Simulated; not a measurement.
Cartesian coordinates in Å:
```
C -1.5902 0.4019 0.2585
C -0.8180 -0.2642 -0.5914
Ge 1.0697 -0.5407 -0.2503
O 1.5310 0.4246 1.1789
H -2.6480 0.5637 0.0701
H -1.1943 0.8096 1.1844
H -1.2513 -0.6631 -1.5063
H 1.9127 -0.1056 -1.4688
H 1.3970 -1.9874 0.1447
H 1.5915 1.3612 0.9800
```

Total charge 0; spin multiplicity 1.

List the PBE/def2-TZVPP orbital energies in eV. (Estimate.)

Computed: Occupied: -10804.60, -1337.91, -1191.34, -1191.32, -1191.31, -509.98, -269.15, -269.12, -162.56, -114.04, -113.98, -113.96, -29.99, -29.83, -29.81, -29.76, -29.76, -24.24, -18.98, -14.64, -13.33, -11.38, -11.08, -9.81, -8.81, -8.11, -7.64, -6.90, -6.72. Lowest empty: -1.41, -0.52, 0.60, 1.02, 1.36, 1.69, 2.04, 2.16.
